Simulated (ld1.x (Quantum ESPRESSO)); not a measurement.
**aluminium: PAW pseudisation with PBE, scalar-relativistic reference atom.**

Input for ld1.x (Quantum ESPRESSO) 7.5:

```
&input
   title='Al', zed=13., rel=1, dft='PBE', iswitch=3,
   config='[Ne] 3s2 3p1 3d-2',
   nld=3, rlderiv=1.35, eminld=-10.0, emaxld=5.0, deld=0.04
 /
 &inputp
   pseudotype=3, lpaw=.true., tm=.true., lloc=-2, rcloc=1.15,
   nlcc=.true., new_core_ps=.true., rcore=0.90,
   which_augfun='PSQ', rmatch_augfun_nc=.true.,
   file_pseudopw='Al.UPF', file_wfcaegen='ae.wfc', file_wfcncgen='nc.wfc', file_beta='beta', file_chi='chi', file_wfcusgen='us.wfc'
 /
6
2S  1  0   2.00   0.00  1.05  1.25  0.0
3S  2  0   2.00   0.00  1.05  1.25  0.0
2P  2  1   6.00   0.00  0.90  0.95  0.0
3P  3  1   1.00   0.00  0.90  0.95  0.0
3D  3  2  -2.00  -0.15  1.00  1.15  0.0
3D  3  2  -2.00   0.20  1.00  1.15  0.0
 &test
   configts(1)='2s2 2p6 3s2 3p1'
 /
```

Command:

```bash
ld1.x < Al.in > Al.out
```

Output (shortened: banner, matrices, multipoles, cross overlaps and the repeated all-electron block are left out):

```
Program LD1 v.7.5
     --------------------------- All-electron run ----------------------------

     Al
     scalar relativistic calculation

     atomic number is 13.00
     dft =PBE   lsd =0 sic =0 latt =0  beta=0.20 tr2=1.0E-14
     Exchange-correlation= PBE
                           (   1   4   3   4   0   0   0)
     mesh =1135 r(mesh) = 100.48924 a.u. xmin = -7.00 dx = 0.01250
     1 Ry =  13.60569312 eV, c = 137.03599908

     n l     nl                  e(Ry)          e(Ha)          e(eV)
     1 0     1S 1( 2.00)      -111.0670       -55.5335     -1511.1441
     2 0     2S 1( 2.00)        -7.9500        -3.9750      -108.1651
     2 1     2P 1( 6.00)        -5.1187        -2.5593       -69.6432
     3 0     3S 1( 2.00)        -0.5698        -0.2849        -7.7529
     3 1     3P 1( 1.00)        -0.1993        -0.0997        -2.7121

     final scf error:  7.9E-15 reached in  23 iterations

     Etot =    -485.370441 Ry,    -242.685221 Ha,   -6603.801277 eV

     Ekin =     486.252059 Ry,     243.126029 Ha,    6615.796290 eV
     Encl =   -1160.737048 Ry,    -580.368524 Ha,  -15792.632076 eV
     Eh   =     225.977757 Ry,     112.988878 Ha,    3074.584008 eV
     Exc  =     -36.863208 Ry,     -18.431604 Ha,    -501.549499 eV

     normalization and overlap integrals

     s(1S/1S) =  1.000000  <r> =   0.1202  <r2> =    0.0195  r(max) =   0.0779
     s(2S/2S) =  1.000000  <r> =   0.6261  <r2> =    0.4701  r(max) =   0.4954
     s(2P/2P) =  1.000000  <r> =   0.6034  <r2> =    0.4632  r(max) =   0.4264
     s(3S/3S) =  1.000000  <r> =   2.5429  <r2> =    7.5539  r(max) =   2.0856
     s(3P/3P) =  1.000000  <r> =   3.4481  <r2> =   14.3562  r(max) =   2.6447

     ------------------------ End of All-electron run ------------------------

     --------------------- Generating PAW atomic setup --------------------

      Generating local potential from pseudized AE potential:
      Matching radius rcloc =   1.1500
      Enforcing V''(0)=0 (lloc=-2)

      Local pseudo, rcloc= 1.145 Estimated cut-off energy=    23.20 Ry

      Computing core charge for nlcc:

       r > 0.90 : true rho core
      Core charge pseudized with two Bessel functions
      Integrated core pseudo-charge :   0.00
      Wfc-us  2S rcutus= 1.265  Estimated cut-off energy=    34.14 Ry
      Wfc-us  3S rcutus= 1.265  Estimated cut-off energy=    72.13 Ry
      Wfc-us  2P rcutus= 0.961  Estimated cut-off energy=    88.12 Ry
      Wfc-us  3P rcutus= 0.961  Estimated cut-off energy=   162.27 Ry
      Wfc-us  3D rcutus= 1.145  Estimated cut-off energy=    78.77 Ry
      Wfc-us  3D rcutus= 1.145  Estimated cut-off energy=    79.12 Ry

     Required augmentation: PSQ   radius:    1.250000

     Q pseudized with Bessel functions
     Expected ecutrho=     523.1186 due to l1=  1   l2=  2

     Estimated PAW energy = -178.406427 Ryd

     ------------------- End of pseudopotential generation -------------------

     Computing logarithmic derivative in   1.35503
     Computing logarithmic derivative in   1.35503
     Computing the partial wave expansion
     R is outside the sphere for l=    0 j= 0.00
     R is outside the sphere for l=    0 j= 0.00
     R is outside the sphere for l=    1 j= 0.00
     R is outside the sphere for l=    1 j= 0.00
     R is outside the sphere for l=    2 j= 0.00
     R is outside the sphere for l=    2 j= 0.00

     ---------------------- Testing the pseudopotential ----------------------

     Al
     scalar relativistic calculation

     atomic number is 13.00   valence charge is 11.00
     dft = SLA  PW   PBX  PBC   lsd =0 sic =0 latt =0  beta=0.20 tr2=1.0E-14
     mesh =1135 r(mesh) = 100.48924 xmin = -7.00 dx = 0.01250

     n l     nl             e AE (Ry)        e PS (Ry)    De AE-PS (Ry)
     1 0     2S   1( 2.00)       -7.94999       -7.94989       -0.00011
     2 1     2P   1( 6.00)       -5.11868       -5.11857       -0.00010
     2 0     3S   1( 2.00)       -0.56982       -0.56982       -0.00001
     3 1     3P   1( 1.00)       -0.19934       -0.19933       -0.00001

     eps = 1.7E-15  iter =  6

     Etot =    -485.370441 Ry,    -242.685221 Ha,   -6603.801277 eV
     Etotps =  -178.406416 Ry,     -89.203208 Ha,   -2427.342952 eV

     Ekin =     167.671735 Ry,      83.835867 Ha,    2281.290169 eV
     Encl =    -429.612184 Ry,    -214.806092 Ha,   -5845.171534 eV
     Ehrt =     120.397408 Ry,      60.198704 Ha,    1638.090182 eV
     Ecxc =     -36.863375 Ry,     -18.431688 Ha,    -501.551770 eV
     (Ecc =      -0.000024 Ry,      -0.000012 Ha,      -0.000330 eV)

     ---------------------- End of pseudopotential test ----------------------
```

Generation and configuration tests took about 0.8 s on one core of a shared server CPU.

Transferability test of the new file with ld1.x, input:

```
&input
   title='Al', zed=13., rel=1, dft='PBE', iswitch=2,
   config='[Ne] 3s2 3p1 3d-2'
 /
 &test
   file_pseudo='Al.UPF', nconf=8,
   configts(1)='2s2 2p6 3s2 3p1',
   configts(2)='2s2 2p6 3s2 3p0',
   configts(3)='2s2 2p6 3s1 3p0',
   configts(4)='2s2 2p6 3s0 3p0',
   configts(5)='2s2 2p5 3s2 3p1',
   configts(6)='2s2 2p6 3s0 3p3',
   configts(7)='2s2 2p6 3s2 3p1.3',
   configts(8)='2s2 2p6 3s1 3p1'
 /
```

```bash
ld1.x < Al.test.in > Al.test.out
```

Pseudopotential blocks of its output, shortened (energy terms left out):

```
     ---------------------- Testing the pseudopotential ----------------------

     n l     nl             e AE (Ry)        e PS (Ry)    De AE-PS (Ry)
     1 0     2S   1( 2.00)       -7.94999       -7.94989       -0.00011
     2 1     2P   1( 6.00)       -5.11868       -5.11857       -0.00010
     2 0     3S   1( 2.00)       -0.56982       -0.56982       -0.00001
     3 1     3P   1( 1.00)       -0.19934       -0.19933       -0.00001

     eps = 1.9E-15  iter =  6

     Etot =    -485.370441 Ry,    -242.685221 Ha,   -6603.801276 eV
     Etotps =  -178.406416 Ry,     -89.203208 Ha,   -2427.342952 eV

     ---------------------- End of pseudopotential test ----------------------
```

The test run then stopped with an error in new_paw_hamiltonian: “negative rho”.
